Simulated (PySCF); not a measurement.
C₂H₁₁NSi₃, SMILES [SiH3]N1[SiH2]CC[SiH2]1. Heavy atoms are numbered as in [SiH3:1][N:2]1[SiH2:3][CH2:4][CH2:5][SiH2:6]1. Hydrogens are named by the atom that carries them.

Geometry optimised at PBE0-D3(BJ)/def2-SVP. The structure was generated by enumeration, and PubChem lists no compound with its InChIKey, so it may never have been made. The values are those of a single conformer.

Level of theory: r2SCAN/def2-TZVP run with PySCF.

Atomic charges (e), one atom of each kind:

| atom | meta-Löwdin | IAO | Löwdin |
|---|---|---|---|
| Si1 (SiH3) | 0.60 | 0.75 | 0.19 |
| N2 | -0.87 | -1.04 | -0.17 |
| Si3 (SiH2) | 0.74 | 0.90 | 0.24 |
| C4 (CH2) | -0.45 | -0.55 | -0.39 |
| H on Si1 | -0.11 | -0.13 | -0.04 |
| H on Si3 | -0.11 | -0.14 | -0.04 |
| H on C4 | 0.12 | 0.15 | 0.14 |

Computed Mayer and Wiberg (Löwdin basis) orders of the bonds:
```csv
bond,Mayer,Wiberg
Si1–N2,1.12,1.35
N2–Si3,1.09,1.26
Si3–C4,0.99,1.11
C4–C5,0.94,1.26
N2–Si6,1.09,1.26
C5–Si6,0.99,1.11
```
